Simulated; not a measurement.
U, 92 electrons, occupied as [Rn] 5f3 7s2 7d1 (not the ground configuration). Method: Dirac Kohn-Sham, PBE, spin-unpolarised, spherical densities, point nucleus; open shells are shared between the two j in proportion to 2j + 1; computed with a radial shooting solver on a logarithmic mesh with Libxc functionals.

Unscreened Slater integrals over Kohn-Sham orbitals (hartree). Large and small components are both included.

\begin{tabular}{lr}
integral & value \\ \hline
F0(7d5/2,7d5/2) & 0.078697 \\
F2(7d5/2,7d5/2) & 0.043601 \\
F4(7d5/2,7d5/2) & 0.029407 \\
F0(7d5/2,7d3/2) & 0.079572 \\
F2(7d5/2,7d3/2) & 0.043890 \\
G2(7d5/2,7d3/2) & 0.043845 \\
G4(7d5/2,7d3/2) & 0.029512 \\
F0(7d5/2,7s1/2) & 0.098761 \\
G2(7d5/2,7s1/2) & 0.0031262 \\
F0(7d5/2,5f7/2) & 0.10282 \\
F2(7d5/2,5f7/2) & 0.0073086 \\
F4(7d5/2,5f7/2) & 0.0028157 \\
G1(7d5/2,5f7/2) & 0.0025938 \\
G3(7d5/2,5f7/2) & 0.0021434 \\
G5(7d5/2,5f7/2) & 0.0016618 \\
F0(7d3/2,7d3/2) & 0.080498 \\
F2(7d3/2,7d3/2) & 0.044266 \\
F0(7d3/2,7s1/2) & 0.10117 \\
G2(7d3/2,7s1/2) & 0.0037834 \\
F0(7d3/2,5f7/2) & 0.10533 \\
F2(7d3/2,5f7/2) & 0.0076492 \\
G3(7d3/2,5f7/2) & 0.0022216 \\
G5(7d3/2,5f7/2) & 0.0017242 \\
F0(7s1/2,7s1/2) & 0.24169 \\
F0(7s1/2,5f7/2) & 0.30091 \\
G3(7s1/2,5f7/2) & 0.024356 \\
F0(5f7/2,5f7/2) & 0.61785 \\
F2(5f7/2,5f7/2) & 0.30025 \\
F4(5f7/2,5f7/2) & 0.19328 \\
F6(5f7/2,5f7/2) & 0.14086 \\
\end{tabular}

Cost: the calculation behind this took 0.16 s of wall time on one thread (processor not recorded).
